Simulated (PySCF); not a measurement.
C₂H₇NOSi₂, SMILES [SiH3]C1O[SiH2]CN=1. Heavy atoms are numbered as in [SiH3:1][C:2]1=[N:3][CH2:4][SiH2:5][O:6]1. Hydrogens are named by the atom that carries them.

Coordinates come from a PBE0-D3(BJ)/def2-SVP optimisation. This is a generated structure with no PubChem entry under its InChIKey; it may be hypothetical. The values are those of a single conformer.

These are CAM-B3LYP/def2-TZVP (PySCF) values and carry that method's errors.

Atomic charges (e), one atom of each kind:

```
atom        Löwdin    IAO  meta-Löwdin
----------  ------  -----  -----------
Si1 (SiH3)    0.34   0.67         0.52
C2           -0.50   0.08         0.11
N3            0.07  -0.34        -0.31
C4 (CH2)     -0.41    ___        -0.36
Si5 (SiH2)    0.30    ___         0.84
O6            0.11  -0.61        -0.58
H on Si1     -0.03    ___        -0.09
H on C4       0.14    ___         0.13
H on Si5     -0.04  -0.14        -0.11
```

Question: Some entries are withheld; supply them. (The exact figures need the calculation; the answer reports its results.)

Answer: 
- C4 (CH2), IAO: -0.45
- Si5 (SiH2), IAO: 0.98
- H on Si1, IAO: -0.12
- H on C4, IAO: 0.16

Computed Mayer and Wiberg (Löwdin basis) orders of the bonds:
| bond | Mayer | Wiberg |
|---|---|---|
| Si1–C2 | 0.91 | 1.06 |
| C2–N3 | 1.91 | 2.22 |
| N3–C4 | 0.95 | 1.31 |
| C4–Si5 | 0.99 | 1.10 |
| C2–O6 | 1.07 | 1.62 |
| Si5–O6 | 1.00 | 1.32 |
